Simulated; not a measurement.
All-electron atom: neutral zinc in [Ar] 3d10 4s2. Method: scalar-relativistic Kohn-Sham, LDA (Slater exchange, Perdew-Wang correlation), spin-polarised, spherical densities, finite nucleus; Fermi nuclear charge, rms radius 3.9283 fm; computed with a radial shooting solver on a logarithmic mesh with Libxc functionals.

Unscreened Slater integrals over Kohn-Sham orbitals (hartree). They are taken over the spin-up orbitals. Empty in this configuration: 4p.

F0(4s,4s): 0.34477
F0(4s,3d): 0.44514
G2(4s,3d): 0.048769
F0(4s,3p): 0.45449
G1(4s,3p): 0.021718
F0(4s,3s): 0.45574
G0(4s,3s): 0.015617
F0(4s,4p): 0.26376
G1(4s,4p): 0.14879
F0(3d,3d): 1.0386
F2(3d,3d): 0.46694
F4(3d,3d): 0.28808
F0(3d,3p): 1.1389
F2(3d,3p): 0.52721
G1(3d,3p): 0.65053
G3(3d,3p): 0.39256
F0(3d,3s): 1.1604
G2(3d,3s): 0.49074
F0(3d,4p): 0.30051
F2(3d,4p): 0.045383
G1(3d,4p): 0.019701
G3(3d,4p): 0.014838
F0(3p,3p): 1.2673
F2(3p,3p): 0.63040
F0(3p,3s): 1.2929
G1(3p,3s): 0.85334
F0(3p,4p): 0.30359
F2(3p,4p): 0.032637
G0(3p,4p): 0.0066956
G2(3p,4p): 0.0074126
F0(3s,3s): 1.3209
F0(3s,4p): 0.30401
G1(3s,4p): 0.0074569
F0(4p,4p): 0.22063
F2(4p,4p): 0.10745

Run time: the run behind this took 0.2 s of wall time on one thread (processor not recorded).
